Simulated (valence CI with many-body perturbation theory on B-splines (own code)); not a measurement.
Ra25+: what the settings do

Computed by valence CI with perturbative core correlation (CI+MBPT): three valence electrons over a frozen Dirac-Fock core [Kr] 4d10 4f14, radial functions for each j: 6 s, 6 p, 5 d, 3 f, 1 g, with the one-electron correlation potential Σ1, the two-electron term Σ2, the three-electron term Σ3, Breit, model QED; selected CI, second order for the rest, scaled by the run's own slope (own B-spline code, finite nucleus).

No measured spectrum was set against this ion. As an estimate, levels hold to about 250 cm⁻¹ or 0.2 % of their energy and the worst to 1 %, as in measured heavy ions of charge 2 to 7. The list stops below the first excitations out of the core.

The reference run has the lowest level (5s^2 5p1/2) J=1/2 and an ionisation energy of 754.182 eV. Its largest variational space holds 1766 state functions.

Levels are named by their leading jj configuration (3d3/2^4 stands for four electrons in 3d with j = 3/2), which in mixed levels can hold well under half, so a name can repeat and another be missing. Letters in brackets count levels of one name in rising energy.

Changed runs:
A. size limit of the variational space 10000 → 3000; second order for the rest on → off
B. QED terms on → off
C. screening of Σ1 on → off
D. start configuration 5s2 5p1 → 5s2 5p2 (bad on purpose)

Excitation energies of the reference run in cm⁻¹, and shifts in cm⁻¹:

| Level | Reference | A | B | C |
| --- | --- | --- | --- | --- |
| (5s^2 5p3/2) J=3/2 | 416938 | +0.4 | -272 | +912 |
| (5s 5p1/2^2) J=1/2 | 470477 | -0.6 | +4631 | +255 |
| (5s 5p1/2 5p3/2) J=3/2 [a] | 829571 | -0.6 | +4344 | +1143 |
| (5s 5p1/2 5p3/2) J=5/2 | 867318 | -0.2 | +4312 | +1157 |
| (5s 5p1/2 5p3/2) J=3/2 [b] | 917464 | +0.2 | +4248 | +1169 |
| (5s 5p1/2 5p3/2) J=1/2 | 925657 | +0.1 | +4330 | +1145 |
| Ionisation energy (eV) | 754.182 | -0.00011 | +0.030 | +0.360 |

Run D: It gave no result: the electrons of core and valence do not add up to the charge. The program said: "core and valence hold 64 electrons, the ion has 63".

Timing: 4 of the runs behind this took 1.7 to 1.8 min of wall time each, on one thread of Arm Neoverse N1. The hosts were shared, so the times are rough.
